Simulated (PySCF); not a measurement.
Isomers of [C6H7N2]- (charge -1), one GFN2-xTB conformer each. Single-point energies are computed at PBE0/pcSseg-1 (PySCF, gas phase, no added dispersion term), electronic only.

Question: Rank them by PBE0/pcSseg-1 energy, lowest first (kJ/mol).
A. `[CH2:1]=[C:2]([CH3:3])[c:4]1[cH:5][n-:6][cH:7][n:8]1` (charge -1) with C1–C2–C4–C5 180°
B. `[CH2:1]=[CH:2][c:3]1[cH:4][c:5]([NH2:6])[cH:7][n-:8]1` (charge -1) with C1–C2–C3–C4 180°
C. `[cH:1]1[cH:2][n-:3][c:4]([CH:5]2[CH2:6][CH2:7]2)[n:8]1` (charge -1) with N3–C4–C5–C6 137°
D. `[CH3:1][CH:2]([CH3:3])[C-:4]([C:5]#[N:6])[C:7]#[N:8]` (charge -1) with C1–C2–C4–C5 -61°

Answer: A (0.0), D (17.6), C (43.1), B (79.8).

As drawn, the highest has an N–H bond, which the lowest lacks. Neighbours under 21 kJ/mol apart (C=C(C)c1c[n-]cn1 and CC(C)[C-](C#N)C#N) can change places with a better method, another conformer or zero-point energy. GFN2-xTB itself gives, in the same order: 0.0, 111.6, 13.6, 99.1. Both levels put the same isomer lowest; measured from each level's own lowest isomer, the values differ by up to 94.0 kJ/mol (CC(C)[C-](C#N)C#N: 111.6 against 17.6).

Question: As an exercise, what shares would exp(−E/RT) give at 500 K from these electronic energies alone (no entropy, no degeneracies)?

Answer: RT = 4.157 kJ/mol: C=C(C)c1c[n-]cn1 98.6 %, CC(C)[C-](C#N)C#N 1.4 %, c1c[n-]c(C2CC2)n1 under 0.1 %, C=Cc1cc(N)c[n-]1 under 0.1 %.

Timing: 4 timed runs behind this (PBE0/pcSseg-1 NMR shielding; inputs of 15 atoms) took 23 to 51 s of wall time each, on one thread of Arm Neoverse N1 or Arm Neoverse V2 (where recorded). Some hosts were shared with other jobs.
